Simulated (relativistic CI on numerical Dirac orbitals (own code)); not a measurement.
## Energy levels of Cm¹⁰⁺

Calculated at this level of theory: Dirac-Coulomb-Breit CI, orbitals from a KLI potential per configuration, model QED, unscaled Slater integrals (own radial code, finite nucleus).

Configuration list (outside the closed core [Xe] 4f14 5d10): 5f4 6s2 6p2, 5f3 6s 6p4. The list is cut by size and lacks configurations that can hold low levels.

| No. | Configuration | Term | J | E (cm⁻¹) | % | Next component (%) | Landé g |
| --- | --- | --- | --- | --- | --- | --- | --- |
| 1 | 5f4 6s2 6p2 | 5I | 4 | 0.0 | 40 | 27 7K | 0.633 |
| 2 | 5f4 6s2 6p2 | 5I | 5 | 9978.8 | 33 | 25 7K | 0.907 |
| 3 | 5f4 6s2 6p2 | 5F | 2 | 16600.4 | 18 | 17 5G | 0.895 |
| 4 | 5f4 6s2 6p2 | 5I | 6 | 18084.0 | 24 | 17 7K | 1.049 |
| 5 | 5f4 6s2 6p2 | 5F | 1 | 22179.7 | 42 | 31 7G | 0.075 |
| 6 | 5f4 6s2 6p2 | 3G | 4 | 23346.4 | 15 | 12 3H | 1.024 |
| 7 | 5f4 6s2 6p2 | 5I | 7 | 23917.2 | 20 | 12 5K | 1.106 |
| 8 | 5f4 6s2 6p2 | 5F | 3 | 26431.4 | 21 | 16 7G | 1.137 |
| 9 | 5f4 6s2 6p2 | 5G | 2 | 27063.4 | 29 | 21 7H | 0.605 |
| 10 | 5f4 6s2 6p2 | 5I | 8 | 28159.1 | 21 | 19 3K | 1.119 |
| 11 | 5f4 6s2 6p2 | 5G | 3 | 28520.8 | 28 | 18 7H | 0.939 |
| 12 | 5f4 6s2 6p2 | 7P | 2 | 29590.3 | 22 | 16 5S | 1.670 |
| 13 | 5f4 6s2 6p2 | 3K | 6 | 33468.4 | 32 | 25 5L | 0.892 |
| 14 | 5f4 6s2 6p2 | 5F | 5 | 34435.1 | 17 | 16 3G | 1.202 |
| 15 | 5f4 6s2 6p2 | 3L | 7 | 35885.1 | 24 | 17 5M | 0.987 |
| 16 | 5f4 6s2 6p2 | 5F | 4 | 36074.2 | 20 | 13 5G | 1.258 |
| 17 | 5f4 6s2 6p2 | 3M | 8 | 38844.7 | 20 | 15 5I | 1.050 |
| 18 | 5f4 6s2 6p2 | 5D | 0 | 39912.1 | 48 | 25 3P |  |
| 19 | 5f4 6s2 6p2 | 5G | 4 | 41106.9 | 17 | 14 3H | 1.021 |
| 20 | 5f4 6s2 6p2 | 5F | 2 | 42694.9 | 16 | 13 3D | 1.160 |
| 21 | 5f4 6s2 6p2 | 3G | 3 | 43039.3 | 24 | 20 5H | 0.874 |
| 22 | 5f4 6s2 6p2 | 5F | 5 | 43794.6 | 20 | 15 5G | 1.304 |
| 23 | 5f4 6s2 6p2 | 5D | 1 | 46106.6 | 28 | 15 3P | 1.135 |
| 24 | 5f4 6s2 6p2 | 3F | 2 | 46564.8 | 27 | 14 5G | 1.067 |
| 25 | 5f4 6s2 6p2 | 5D | 1 | 47149.7 | 39 | 19 7F | 1.419 |
| 26 | 5f4 6s2 6p2 | 3I | 5 | 47200.9 | 29 | 18 5K | 0.956 |
| 27 | 5f4 6s2 6p2 | 3F | 4 | 48420.7 | 20 | 17 5D | 1.223 |
| 28 | 5f4 6s2 6p2 | 5D | 3 | 48837.0 | 17 | 16 3D | 1.293 |
| 29 | 5f4 6s2 6p2 | 5G | 6 | 49369.4 | 30 | 17 3H | 1.267 |
| 30 | 5f4 6s2 6p2 | 3H | 5 | 49406.1 | 19 | 14 5H | 1.102 |
| 31 | 5f4 6s2 6p2 | 3M | 9 | 49732.9 | 23 | 19 3L | 1.045 |
| 32 | 5f4 6s2 6p2 | 3L | 8 | 49754.6 | 25 | 16 3M | 1.006 |
| 33 | 5f4 6s2 6p2 | 5D | 0 | 50749.1 | 47 | 42 3P |  |
| 34 | 5f4 6s2 6p2 | 3F | 2 | 51911.9 | 25 | 23 5G | 0.788 |
| 35 | 5f4 6s2 6p2 | 3F | 4 | 52776.9 | 19 | 16 3H | 1.100 |
| 36 | 5f4 6s2 6p2 | 3K | 7 | 52931.9 | 18 | 17 3L | 0.990 |
| 37 | 5f4 6s2 6p2 | 3I | 6 | 53399.7 | 21 | 18 3H | 1.067 |
| 38 | 5f4 6s2 6p2 | 5D | 2 | 53450.2 | 26 | 20 7F | 1.403 |
| 39 | 5f4 6s2 6p2 | 3K | 8 | 55660.2 | 17 | 17 3M | 1.056 |
| 40 | 5f4 6s2 6p2 | 3I | 7 | 57023.4 | 29 | 17 3K | 1.087 |
| 41 | 5f4 6s2 6p2 | 3G | 4 | 58208.4 | 19 | 15 5G | 1.063 |
| 42 | 5f4 6s2 6p2 | 3H | 6 | 58231.2 | 27 | 15 5G | 1.124 |
| 43 | 5f4 6s2 6p2 | 5D | 3 | 58529.2 | 18 | 14 3D | 1.321 |
| 44 | 5f4 6s2 6p2 | 3M | 10 | 59605.5 | 33 | 20 5L | 1.082 |
| 45 | 5f4 6s2 6p2 | 3H | 4 | 61872.7 | 18 | 17 5D | 1.158 |

Energies count from the lowest computed level.

The mean weight of the leading LS term, summed over parents, in these 45 levels is 25 %, and that of the leading jj configuration (from the same eigenvectors) 68 %, so jj coupling describes them better and the LS labels are nominal.

At this charge energies of transitions that change n are usually good to better than 1 %, and those within a shell (Δn = 0) to a few per cent. Terms inside the open d or f shell come out 10 to 20 % too wide with unscaled integrals. Levels and lines within the n = 5 or 6 shells can be off by up to 10 % or somewhat more, and those that change n by about 2 %, since core polarisation is missing.

LS names give the leading component of a level, which can be under half, so a name can repeat, a term be missing and a line seem to break the LS rules.

The calculation behind this took 1.6 s on one thread (processor not recorded).
